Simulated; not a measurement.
Compare A (`C[SiH]([GeH3])C#N`) with its isomer B (`[SiH3]N=C=[CH][GeH3]`).

Gas-phase electronic energies from the program, PBE0-D4/def2-TZVP geometries. CCSD(T)/CBS is the MP2 limit (def2-TZVPP, def2-QZVPP) plus CCSD(T) − MP2 in def2-TZVPP, frozen cores. Functionals use def2-TZVPP. B3LYP here is the variant with VWN-RPA as its local correlation; programs differ in this. For Ge outer-core shells are correlated without core-valence functions, which leaves a few kJ/mol of doubt a bond. Scalar relativity is left out up to krypton.

A:

```xyz
12

C     0.9202   -0.8270    1.3187
Si   -0.2781   -0.6081   -0.0938
Ge    0.2174    1.2632   -1.4787
C    -1.9645   -0.3052    0.6174
N    -3.0035   -0.0779    1.0616
H     0.9563    0.0721    1.9366
H     0.6234   -1.6683    1.9481
H     1.9238   -1.0204    0.9327
H    -0.4069   -1.8455   -0.9041
H     1.5970    1.0618   -2.1283
H     0.2539    2.5422   -0.6288
H    -0.8389    1.4132   -2.5814
```

B:

```xyz
12

Si   -0.586    2.288    1.301
N     0.048    1.471   -0.091
C    -0.139    0.408   -0.630
C    -0.269   -0.747   -1.229
Ge    0.826   -2.245   -0.701
H    -1.612    1.474    2.006
H     0.553    2.564    2.207
H    -1.182    3.562    0.834
H    -0.997   -0.843   -2.026
H     1.695   -2.716   -1.881
H     1.724   -1.797    0.461
H    -0.061   -3.420   -0.251
```

(1) Which isomer does CCSD(T)/CBS put lower? Give the gap. (Best estimate.)

(2) Give E(B) − E(A) in kcal/mol with ωB97M-V, CCSD(T)/def2-TZVPP, PBE0-D4, PBE-D4, r2SCAN-D4, CCSD/def2-TZVPP, B3LYP-D4. (Best estimate.)

Largest T1 diagnostic: 0.013.

Results:

(1) The calculation gave: A, by 27.6 kcal/mol.

(2) The program gave: ωB97M-V 25.3, CCSD(T)/def2-TZVPP 27.7, PBE0-D4 23.3, PBE-D4 22.6, r2SCAN-D4 21.8, CCSD/def2-TZVPP 28.0, B3LYP-D4 21.9. None reverses the order clearly.

In def2-TZVPP, CCSD(T) changes the Hartree–Fock value by +4.6 kcal/mol (the triples alone add −0.4 kcal/mol) and MP2 changes it by +4.0 kcal/mol.

Wall times of runs on species here (12 atoms): PBE-D4/def2-TZVPP single point (2 runs), 3.3 to 3.6 s each; r2SCAN-D4/def2-TZVPP single point (2 runs), 6.5 to 7.5 s each; B97M-V/def2-TZVPP single point, 12 s; wB97M-V/def2-TZVPP single point (2 runs), 16 to 18 s each; PBE0-D4/def2-TZVP relaxation (2 runs), 30 to 65 s each; CCSD(T)/def2-TZVPP single point (2 runs), 5.4 to 6.9 min each. They ran on 4 threads of Arm Neoverse V1 (where recorded). Some hosts were shared, so the times are rough. The program was a development build.
